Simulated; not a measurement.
Reactions of C$_{2}$H$_{8}$AlNO, SMILES `C[CH2][Al]([NH2])[OH]`.

Computed with an electronic-structure code on PBE0-D4/def2-TZVP structures; ΔE is electronic, products minus reactants. CCSD(T)/CBS adds triple-zeta CCSD(T) − MP2 to the extrapolated MP2 energy (def2 sets, frozen cores). This one scheme is used for every species. Functionals use def2-TZVPP. For Sc outer-core shells are correlated without core-valence functions, which leaves a few kJ/mol of doubt a bond. Scalar relativity is left out up to krypton. Each species was taken in one conformer, which may not be the lowest.

| reaction | HF/CBS(def2) (eV) | r2SCAN-D4 (eV) |
| --- | --- | --- |
| `C[CH2][Al]([NH2])[OH]` + `[OH][Sc]([OH])[OH]` → `C[O][Sc]([OH])[OH]` + `[CH3][Al]([NH2])[OH]` | 0.21 | 0.28 |
| `C[CH2][Al]([NH2])[OH]` + `OC[SiH](F)F` → `C[Si](F)(F)CO` + `[CH3][Al]([NH2])[OH]` | -0.76 | -0.88 |
| `C[CH2][Al]([NH2])[OH]` + `CCc1ccccc1` → `CCCCc1ccccc1` + `[NH2][AlH][OH]` | 0.23 | 0.31 |
| `C[CH2][Al]([NH2])[OH]` + `CCCS` → `CCCSCC` + `[NH2][AlH][OH]` | 0.27 | 0.29 |

Task: Give the CCSD(T)/CBS values in the same order. (Estimate.)

Result: Computed: 0.33, -0.82, 0.26, 0.27 eV.

Largest T1 diagnostic: 0.016, for `[OH][Sc]([OH])[OH]`.

Wall times of runs on species here: PBE0-D4/def2-TZVP vibrational analysis (6 runs), 62 s to 2.5 min each. They ran on 2 to 4 threads of Arm Neoverse V1 or Arm Neoverse V2 (where recorded). Some shared hosts; development build.
